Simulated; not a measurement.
CH2GeNO, SMILES `O=C=[N][GeH2]` radical. Charge 0, multiplicity 2.

Cartesian coordinates in Å:
```
O -2.462 -0.091 1.325
C -1.398 0.065 0.873
N -0.304 0.289 0.436
Ge 1.114 -0.408 -0.491
H 2.310 0.505 -0.152
H 0.741 -0.360 -1.991
```

(1) List the harmonic frequencies (cm⁻¹, unscaled) at PBE0-D4/def2-TZVP. (Best estimate.)

(2) Is this a minimum?

(3) Give the ideal-gas thermochemistry at 298.15 K and 1 bar (rigid rotor, harmonic oscillator; point group C1, symmetry number 1).

(4) Rotational constants (cm⁻¹)?

Results:

(1) Computed: 47, 103, 489, 632, 637, 661, 683, 836, 1458, 2080, 2130, 2374.

(2) Yes, all 12 modes are real.

(3) Zero-point energy 72.6 kJ/mol; H(298) − E = 88.8 kJ/mol; entropy 322.7 J/(mol·K), of which translation 168.2, rotation 104.0, vibration 44.8, electronic 5.8; G(298) − E = -7.4 kJ/mol. Modes under 100 cm⁻¹ are hindered rotations or soft bends, so the harmonic entropy is rough.

(4) 2.092, 0.06102, 0.06011.

Wall-clock times of runs on this molecule (6 atoms): PBE0-D4/def2-TZVP relaxation, 51 s; PBE0-D4/def2-TZVP vibrational analysis, 65 s. They ran on 4 threads of Arm Neoverse V1. The hosts were shared with other jobs. The program was a development build.
